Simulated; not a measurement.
The numbers below are computed, except where a source is named.
All-electron atom: Es LXXXVI in [Ne] 3s2 3p2. Code: a radial shooting solver on a logarithmic mesh with Libxc functionals. Model: scalar-relativistic Kohn-Sham, PBE, spin-polarised, spherical densities, finite nucleus; open shells are filled with parallel spins first (spin-orbit coupling, left out, can overturn this in heavy ions); Fermi nuclear charge, rms radius 5.85 fm (estimated from 0.836 A^(1/3) + 0.57 fm).

Unscreened Slater integrals over Kohn-Sham orbitals (cm^-1). They are taken over the spin-up orbitals.

\begin{tabular}{lr}
integral & value \\ \hline
F0(3p,3p) & 1555100 \\
F2(3p,3p) & 770180 \\
F0(3p,3s) & 1569400 \\
G1(3p,3s) & 1018700 \\
F0(3p,2p) & 2060900 \\
F2(3p,2p) & 539160 \\
G0(3p,2p) & 220520 \\
G2(3p,2p) & 244250 \\
F0(3p,2s) & 2029500 \\
G1(3p,2s) & 178110 \\
F0(3s,3s) & 1588300 \\
F0(3s,2p) & 2066400 \\
G1(3s,2p) & 225430 \\
F0(3s,2s) & 2051000 \\
G0(3s,2s) & 184310 \\
F0(2p,2p) & 4163600 \\
F2(2p,2p) & 1950600 \\
F0(2p,2s) & 4010900 \\
G1(2p,2s) & 2352600 \\
F0(2s,2s) & 3932400 \\
\end{tabular}

Derived for the open shells (J is the average intra-shell exchange parameter used in DFT+U). 3p: J = F2/5 = 154000 cm^-1.

Time and hardware: the calculation behind this needed 3.9 s on one thread (processor not recorded).
